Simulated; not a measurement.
## Nudged elastic band run: BCl2FH2

Input file:

```yaml
crystal:
  periodic: [false, false, false]
  atoms:
    - { symbol: B, position_ang: [0.020549, 0.48119, -0.189009] }
    - { symbol: H, position_ang: [0.066877, 0.886217, 0.933633] }
    - { symbol: Cl, position_ang: [1.462761, 0.477218, -1.199431] }
    - { symbol: F, position_ang: [-1.119916, 0.078127, -0.715603] }
    - { symbol: Cl, position_ang: [0.53759, -2.469078, 1.118631] }
    - { symbol: H, position_ang: [0.148438, -2.307374, 2.341478] }
basis:
  gaussian: { orbitals: def2-SVPD }
hamiltonian:
  xc: b3lyp
  dispersion: d4
neb:
  order_check: false
  images: 7
  f_tol: 0.03
  max_iterations: 60
  final_atoms:
    - { symbol: B, position_ang: [0.15991492, -0.64965482, -0.59097372] }
    - { symbol: H, position_ang: [-0.05700316, 0.30312065, 2.25389389] }
    - { symbol: Cl, position_ang: [1.53288558, 0.39404355, -0.90787153] }
    - { symbol: F, position_ang: [-1.04997863, -0.12942386, -0.56820143] }
    - { symbol: Cl, position_ang: [0.35776898, -2.3712252, -0.32154142] }
    - { symbol: H, position_ang: [0.17271131, -0.40056031, 2.4243932] }
  initial_path:
    images:
      - { positions_ang: [[0.020549, 0.48119, -0.189009], [0.066877, 0.886217, 0.933633], [1.462761, 0.477218, -1.199431], [-1.119916, 0.078127, -0.715603], [0.53759, -2.469078, 1.118631], [0.148438, -2.307374, 2.341478]] }
      - { positions_ang: [[0.01092183, 0.36244743, -0.13741267], [0.05087044, 0.6543718, 1.08935138], [1.49195434, 0.37769743, -1.13269925], [-1.13230057, 0.05736742, -0.69364477], [0.52806701, -2.35164336, 0.9965037], [0.16678596, -1.95394072, 2.16760062]] }
      - { positions_ang: [[0.00129466, 0.24370487, -0.08581633], [0.03486387, 0.4225266, 1.24506976], [1.52114768, 0.27817686, -1.06596751], [-1.14468514, 0.03660784, -0.67168654], [0.51854402, -2.23420873, 0.87437639], [0.18513392, -1.60050744, 1.99372323]] }
      - { positions_ang: [[-0.00833251, 0.1249623, -0.03422], [0.01885731, 0.1906814, 1.40078814], [1.55034102, 0.17865629, -0.99923576], [-1.15706971, 0.01584826, -0.64972832], [0.50902103, -2.11677409, 0.75224909], [0.20348187, -1.24707416, 1.81984585]] }
      - { positions_ang: [[-0.01795969, 0.00621973, 0.01737633], [0.00285074, -0.0411638, 1.55650652], [1.57953436, 0.07913572, -0.93250401], [-1.16945428, -0.00491131, -0.62777009], [0.49949803, -1.99933946, 0.63012178], [0.22182983, -0.89364088, 1.64596847]] }
      - { positions_ang: [[0.02650897, -0.15774891, -0.13471118], [-0.01211274, 0.04490732, 1.73085336], [1.56787217, 0.15786268, -0.92634589], [-1.13958537, -0.03603945, -0.61287792], [0.46406577, -2.0923109, 0.39220598], [0.2095502, -0.77037074, 1.84057465]] }
      - { positions_ang: [[0.07097762, -0.32171754, -0.28679869], [-0.02707621, 0.13097843, 1.9052002], [1.55620997, 0.23658963, -0.92018777], [-1.10971646, -0.06716759, -0.59798576], [0.42863351, -2.18528233, 0.15429018], [0.19727057, -0.6471006, 2.03518083]] }
      - { positions_ang: [[0.11544627, -0.48568618, -0.43888621], [-0.04203969, 0.21704954, 2.07954705], [1.54454778, 0.31531659, -0.91402965], [-1.07984754, -0.09829572, -0.58309359], [0.39320124, -2.27825377, -0.08362562], [0.18499094, -0.52383046, 2.22978702]] }
      - { positions_ang: [[0.15991492, -0.64965482, -0.59097372], [-0.05700316, 0.30312065, 2.25389389], [1.53288558, 0.39404355, -0.90787153], [-1.04997863, -0.12942386, -0.56820143], [0.35776898, -2.3712252, -0.32154142], [0.17271131, -0.40056031, 2.4243932]] }
```

Run as:

```bash
$ dft run input.yaml --threads 4 --pin off --max-ram 5120MiB --backend cpu --events-out ev --progress --plain --runs-dir out
```

Output, in part (warnings, iteration lines, the closing report on the highest movable image, with atoms numbered from 0):

```
NEB end point (image 0): max|allowed force component| = 2.519e-2 eV/Å (the criterion of neb.relax_end_points is 1.000e-2)
NEB end point (image 8): max|allowed force component| = 8.474e-3 eV/Å (the criterion of neb.relax_end_points is 1.000e-2)
NEB iter   1: max|band force component| = 3.997e0 eV/Å  barrier→ = 2.7773 eV  barrier← = 3.2304 eV  Δτ_max = 0.2000 Å  (222 SCF iters)
NEB iter   2: max|band force component| = 2.327e0 eV/Å  barrier→ = 1.5018 eV  barrier← = 1.9550 eV  Δτ_max = 0.2000 Å  (235 SCF iters)
NEB iter   3: max|band force component| = 3.050e0 eV/Å  barrier→ = 1.2574 eV  barrier← = 1.7105 eV  Δτ_max = 0.1000 Å  (223 SCF iters)
NEB iter   4: max|band force component| = 1.294e0 eV/Å  barrier→ = 1.1985 eV  barrier← = 1.6516 eV  Δτ_max = 0.1000 Å  (199 SCF iters)
NEB iter   5: max|band force component| = 8.804e-1 eV/Å  barrier→ = 1.1603 eV  barrier← = 1.6134 eV  Δτ_max = 0.1000 Å  (199 SCF iters)
NEB iter   6: max|band force component| = 1.656e0 eV/Å  barrier→ = 1.1178 eV  barrier← = 1.5709 eV  Δτ_max = 0.0500 Å  (205 SCF iters)
NEB iter   7: max|band force component| = 1.075e0 eV/Å  barrier→ = 1.0569 eV  barrier← = 1.5101 eV  Δτ_max = 0.1010 Å  (199 SCF iters)
NEB iter   8: max|band force component| = 2.493e0 eV/Å  barrier→ = 1.0295 eV  barrier← = 1.4826 eV  Δτ_max = 0.0498 Å  (205 SCF iters)
NEB iter   9: max|band force component| = 1.007e0 eV/Å  barrier→ = 0.9995 eV  barrier← = 1.4527 eV  Δτ_max = 0.0498 Å  (202 SCF iters)
NEB iter  10: max|band force component| = 5.738e-1 eV/Å  barrier→ = 0.9371 eV  barrier← = 1.3902 eV  Δτ_max = 0.0502 Å  (202 SCF iters)
NEB iter  11: max|band force component| = 9.909e-1 eV/Å  barrier→ = 0.9790 eV  barrier← = 1.4321 eV  Δτ_max = 0.0248 Å  (203 SCF iters)
NEB iter  12: max|band force component| = 7.369e-1 eV/Å  barrier→ = 1.0031 eV  barrier← = 1.4562 eV  Δτ_max = 0.0116 Å  (207 SCF iters)
NEB iter  13: max|band force component| = 8.696e-1 eV/Å  barrier→ = 0.9909 eV  barrier← = 1.4440 eV  CI = image 4  Δτ_max = 0.0058 Å  (206 SCF iters)
NEB iter  14: max|band force component| = 8.368e-1 eV/Å  barrier→ = 1.0017 eV  barrier← = 1.4548 eV  CI = image 4  Δτ_max = 0.0116 Å  (204 SCF iters)
NEB iter  15: max|band force component| = 7.721e-1 eV/Å  barrier→ = 1.0229 eV  barrier← = 1.4760 eV  CI = image 4  Δτ_max = 0.0117 Å  (204 SCF iters)
NEB iter  16: max|band force component| = 7.081e-1 eV/Å  barrier→ = 1.0421 eV  barrier← = 1.4953 eV  CI = image 4  Δτ_max = 0.0234 Å  (204 SCF iters)
NEB iter  17: max|band force component| = 5.681e-1 eV/Å  barrier→ = 1.0764 eV  barrier← = 1.5295 eV  CI = image 4  Δτ_max = 0.0234 Å  (204 SCF iters)
NEB iter  18: max|band force component| = 4.109e-1 eV/Å  barrier→ = 1.1031 eV  barrier← = 1.5562 eV  CI = image 4  Δτ_max = 0.0331 Å  (209 SCF iters)
NEB iter  19: max|band force component| = 1.670e-1 eV/Å  barrier→ = 1.1230 eV  barrier← = 1.5762 eV  CI = image 4  Δτ_max = 0.0469 Å  (204 SCF iters)
NEB iter  20: max|band force component| = 4.514e-1 eV/Å  barrier→ = 1.1243 eV  barrier← = 1.5774 eV  CI = image 4  Δτ_max = 0.0233 Å  (198 SCF iters)
NEB iter  21: max|band force component| = 3.561e-1 eV/Å  barrier→ = 1.1237 eV  barrier← = 1.5768 eV  CI = image 4  Δτ_max = 0.0116 Å  (203 SCF iters)
NEB iter  22: max|band force component| = 1.439e-1 eV/Å  barrier→ = 1.1227 eV  barrier← = 1.5759 eV  CI = image 4  Δτ_max = 0.0232 Å  (208 SCF iters)
NEB iter  23: max|band force component| = 3.257e-1 eV/Å  barrier→ = 1.1227 eV  barrier← = 1.5758 eV  CI = image 4  Δτ_max = 0.0117 Å  (201 SCF iters)
NEB iter  24: max|band force component| = 1.744e-1 eV/Å  barrier→ = 1.1226 eV  barrier← = 1.5758 eV  CI = image 4  Δτ_max = 0.0058 Å  (171 SCF iters)
NEB iter  25: max|band force component| = 8.508e-2 eV/Å  barrier→ = 1.1226 eV  barrier← = 1.5758 eV  CI = image 4  Δτ_max = 0.0116 Å  (176 SCF iters)
NEB iter  26: max|band force component| = 2.870e-1 eV/Å  barrier→ = 1.1226 eV  barrier← = 1.5757 eV  CI = image 4  Δτ_max = 0.0058 Å  (169 SCF iters)
NEB iter  27: max|band force component| = 1.331e-1 eV/Å  barrier→ = 1.1226 eV  barrier← = 1.5757 eV  CI = image 4  Δτ_max = 0.0058 Å  (163 SCF iters)
NEB iter  28: max|band force component| = 1.233e-1 eV/Å  barrier→ = 1.1226 eV  barrier← = 1.5757 eV  CI = image 4  Δτ_max = 0.0029 Å  (170 SCF iters)
NEB iter  29: max|band force component| = 7.665e-2 eV/Å  barrier→ = 1.1226 eV  barrier← = 1.5757 eV  CI = image 4  Δτ_max = 0.0015 Å  (162 SCF iters)
NEB iter  30: max|band force component| = 3.927e-2 eV/Å  barrier→ = 1.1226 eV  barrier← = 1.5757 eV  CI = image 4  Δτ_max = 0.0015 Å  (143 SCF iters)
NEB iter  31: max|band force component| = 7.545e-3 eV/Å  barrier→ = 1.1226 eV  barrier← = 1.5757 eV  CI = image 4  Δτ_max = 0.0000 Å  (322 SCF iters)
Total energy: -28463.76430641 eV, -1046.0240448281 hartree
Atom 0 at     0.087399    -0.217874     0.076978 Å, force     0.000516     0.000486    -0.000601 eV/Å
Atom 1 at     0.118853     0.201159     1.323260 Å, force    -0.000016    -0.000048    -0.000094 eV/Å
Atom 2 at     1.524838     0.344087    -0.794948 Å, force    -0.000396    -0.000138     0.000227 eV/Å
Atom 3 at    -1.130857    -0.100405    -0.441425 Å, force     0.000010    -0.000031     0.000183 eV/Å
Atom 4 at     0.320265    -2.243771     0.712786 Å, force     0.000056    -0.000370    -0.000032 eV/Å
Atom 5 at     0.195800    -0.836896     1.413047 Å, force    -0.000170     0.000101     0.000317 eV/Å
Dipole moment:     0.022633     0.116504     0.349653 e Å
```

It converged. A vibrational analysis at the climbing image gives one clearly imaginary mode, 961i cm⁻¹: a first-order saddle point. The orbitals stay closed-shell, which can raise the energy where a bond breaks towards radicals; this wasn't checked here.

Final band (atoms are numbered from 1 in the order of the input):

```csv
image,path coordinate (Å),energy (kcal/mol),B1–H2 (Å),Cl5–H6 (Å),B1–Cl5 (Å)
0,0.00,0.0,1.19,1.29,3.27
1,0.61,0.3,1.20,1.29,3.20
2,1.21,1.6,1.20,1.29,3.12
3,1.82,8.1,1.21,1.32,2.68
4,2.43,25.9,1.32,1.58,2.14
5,2.94,8.7,1.66,2.03,1.86
6,3.46,-5.0,2.16,2.46,1.77
7,3.97,-9.7,2.60,2.93,1.76
8,4.49,-10.4,3.01,3.38,1.75
```

Time of the run: 5.1 min on 4 threads of Arm Neoverse V1 (shared host), peak memory 0.27 GiB.
